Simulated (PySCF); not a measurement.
Match the calculated data to a structure.

* NMR, other nuclei: isotropic shieldings of nuclei other than C and H, by class: -302 (1 O), 28 (1 O) ppm [GIAO PBE0/pcSseg-1]
* 13C NMR: chemical shifts (computed TMS as zero) by class: 182.3 (1 C), 160.3 (1 C), 152.6 (1 C), 124.6 (1 C), 119.8 (1 C) ppm [GIAO PBE0/pcSseg-1]
* 1H NMR: chemical shifts (computed TMS as zero) by class: 10.00 (1 H), 7.74 (1 H), 7.69 (1 H), 6.91 (1 H) ppm [GIAO PBE0/pcSseg-1]
* Rotational structure: rotational constants A, B, C: 8.280, 2.063, 1.651 GHz [GFN2-xTB]
* Dipole: 3.70 D [PBE0/pcSseg-1]

Electronic properties: PySCF, gas phase, density fitting. Levels stand in brackets. Isolated species at its GFN2-xTB geometry (one conformer only). NMR classes are plain means over equivalent atoms (diastereotopic ones count apart unless rotation or inversion swaps them), as if these changed places fast.

Problem. Which candidate is it?
A. `O=Cc1ccco1`
B. `CC(C)C(=O)O`
C. `O=C1CCCC1`
D. `O=Cc1ccoc1`

Solution. A. It is `O=Cc1ccco1`. Numbering: `[O:1]=[CH:2][c:3]1[cH:4][cH:5][cH:6][o:7]1`. Its formula, C5H4O2, gives 4 degrees of unsaturation: 1 ring and 3 π bonds in the structure found (Kekulé form). 5 carbons fall into 5 classes; from least to most shielded: aldehyde carbon [C2] (182.3 ppm), substituted aromatic carbon [C3] (160.3 ppm), aromatic CH next to a ring oxygen [C6] (152.6 ppm), aromatic CH carbon [C4] (124.6 ppm), aromatic CH carbon [C5] (119.8 ppm). Hydrogen classes from least to most shielded: 1 H on an aldehyde carbon, C2 (10.00 ppm), 1 H on an aromatic CH carbon, C4 (7.74 ppm), 1 H on an aromatic CH next to a ring oxygen, C6 (7.69 ppm), 1 H on an aromatic CH carbon, C5 (6.91 ppm). The other shieldings belong to: -302 ppm, aldehyde oxygen [O1]; 28 ppm, furan-type oxygen [O7]. The optimised geometry has point group Cs and is an asymmetric top.

The others, at the same levels:
- `O=Cc1ccoc1` fails: its computed 13C shifts are 189.1 (1 C), 152.0 (1 C), 148.1 (1 C), 133.6 (1 C), 118.6 (1 C) ppm, 1H shifts are 10.27 (1 H), 8.34 (1 H), 7.54 (1 H), 6.98 (1 H) ppm and dipole moment is 3.17 D (against 3.70 D).
- `O=C1CCCC1` fails: it has 8 hydrogens where the 1H data count 4; its computed 13C shifts are 222.6 (1 C), 40.6 (2 C), 26.6 (2 C) ppm, 1H shifts are 2.11 (4 H), 1.90 (4 H) ppm and rotational constant A is 6.748 GHz (against 8.280 GHz).
- `CC(C)C(=O)O` fails: it has 8 hydrogens where the 1H data count 4; its computed 13C shifts are 182.5 (1 C), 36.4 (1 C), 21.7 (2 C) ppm, 1H shifts are 5.97 (1 H), 2.56 (1 H), 1.25 (6 H) ppm and rotational constant A is 5.038 GHz (against 8.280 GHz).

Each candidate is one conformer, not necessarily the lowest. Dipoles, sizes and rotational constants follow the conformer. The torsions of the flexible species, by atom-mapped SMILES:
- `[O:1]=[CH:2][c:3]1[cH:4][cH:5][cH:6][o:7]1`: O1–C2–C3–C4 0°
- `[O:1]=[CH:2][c:3]1[cH:4][cH:5][o:6][cH:7]1`: O1–C2–C3–C4 180°
- `[CH3:1][CH:2]([CH3:3])[C:4](=[O:5])[OH:6]`: C1–C2–C4–O5 34°, H–O6–C4–C2 -178°

The conformers of `O=C1CCCC1` aren't listed.

Run times: 4 timed runs behind this (PBE0/pcSseg-1 NMR shielding; inputs of 11 to 14 atoms) took 9 to 14 s of wall time each, on one thread (processor not recorded).
